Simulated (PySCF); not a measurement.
Ligand exchange on a metal centre used in film growth or etching (Mo OH-CH3). All species are isolated molecules in the gas phase. One relaxed conformer stands for each flexible species; it need not be the lowest.

Calculation: TPSSh-D3(BJ)/def2-TZVP // BP86-D3(BJ)/def2-SVP in PySCF 2.14.0. All candidates: neutral, multiplicity 1. 

```json
{
  "HOMO–LUMO gap": "3.99 eV",
  "HOMO": "-6.63 eV",
  "LUMO": "-2.64 eV"
}
```

Question: Identify which member has these values.
A. [Mo(OH)3(CH3)3]
B. [Mo(CH3)6]
C. [Mo(OH)2(CH3)4]
D. [Mo(OH)6]

Answer: C, [Mo(OH)2(CH3)4]. The others give [Mo(OH)6]: 3.90 eV, -7.91 eV, -4.01 eV; [Mo(OH)3(CH3)3]: 3.48 eV, -6.58 eV, -3.09 eV; [Mo(CH3)6]: 3.76 eV, -6.35 eV, -2.60 eV
